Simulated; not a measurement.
Total energies of Cu(C2H4)(OH) (C₂H₅CuO) from the program at PBE0-D4/def2-TZVP, gas phase (1 Eh = 27.2114 eV = 2625.5 kJ/mol). The reference geometry is relaxed at PBE0-D4/def2-SVP.

Cartesian coordinates in Å:
```
Cu -0.718 0.498 0.080
C 0.422 -1.144 -0.177
C 1.193 -0.010 -0.309
H 0.386 -1.700 0.766
H 0.015 -1.659 -1.054
H 1.421 0.410 -1.294
H 1.793 0.369 0.526
O -2.165 1.504 0.272
H -2.346 1.733 1.189
```

| state | geometry | energy (Eh) |
| --- | --- | --- |
| charge 0 singlet | reference | -1794.61384 |
| charge 1 doublet | reference | -1794.28834 |
| charge 1 doublet | relaxed at PBE0-D4/def2-SVP | -1794.29837 |
| free Cu atom (doublet) | – | -1640.24417 |
| free C atom (triplet) | – | -37.80537 |
| free H atom (doublet) | – | -0.50104 |
| free O atom (triplet) | – | -75.01860 |

(1) Work out the vertical ionisation energy to the doublet.

(2) How much does the charge 1 doublet relax, and what is the adiabatic ionisation energy?

(3) What is the binding energy per atom against free atoms?

(1) E(charge 1 doublet) − E(charge 0 singlet) = -1794.28834 − (-1794.61384) = 0.32550 Eh = 8.86 eV. For comparison, −ε of the highest occupied level is 6.75 eV at this level, 2.11 eV less.

(2) Relaxation: -1794.28834 − (-1794.29837) = 0.01003 Eh = 0.27 eV. Adiabatic ionisation energy: 0.31547 Eh = 8.58 eV, without zero-point energy. 

(3) Atoms: 1 × (-1640.24417) + 2 × (-37.80537) + 5 × (-0.50104) + 1 × (-75.01860) = -1793.37871 Eh. Binding: -1793.37871 − (-1794.61384) = 1.23513 Eh = 33.61 eV, or 3.73 eV for each of 9 atoms (no zero-point energy, no counterpoise term).

Cost: 3 timed runs behind this (PBE0-D4/def2-TZVP single point; inputs of 9 atoms) took 3.4 to 15 s of wall time each, on 4 threads of Arm Neoverse N1. Launch command: `dft run in.yaml --threads 4 --pin off --events-out ev --progress --plain --max-ram 3916MiB`. The hosts were shared with other jobs. The program was a development build.
